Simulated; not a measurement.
A geometry relaxed with PBE0-D4/def2-TZVP run with an electronic-structure code, charge 0, multiplicity 2:

```xyz
8

C      1.2110    -0.0865     0.2085
C      0.0153     0.3550    -0.3151
C     -1.2216    -0.1586     0.0090
H      1.2383    -0.8940     0.9319
H      2.1540     0.3562    -0.0842
H      0.0504     1.1682    -1.0369
H     -1.3187    -0.9697     0.7222
H     -2.1287     0.2293    -0.4354
```

Question: Write the SMILES and the bond lengths and angles.

Answer: `[CH2]C=C`
Bonded distances (Å): C1–C2 1.378, C1–H4 1.084, C1–H5 1.082, C2–C3 1.378, C2–H6 1.088, C3–H7 1.084, C3–H8 1.082. Angles (°): C2–C1–H4 120.9, C2–C1–H5 121.5, H4–C1–H5 117.6, C1–C2–C3 124.8, C1–C2–H6 117.6, C3–C2–H6 117.6, C2–C3–H7 120.9, C2–C3–H8 121.5, H7–C3–H8 117.6.
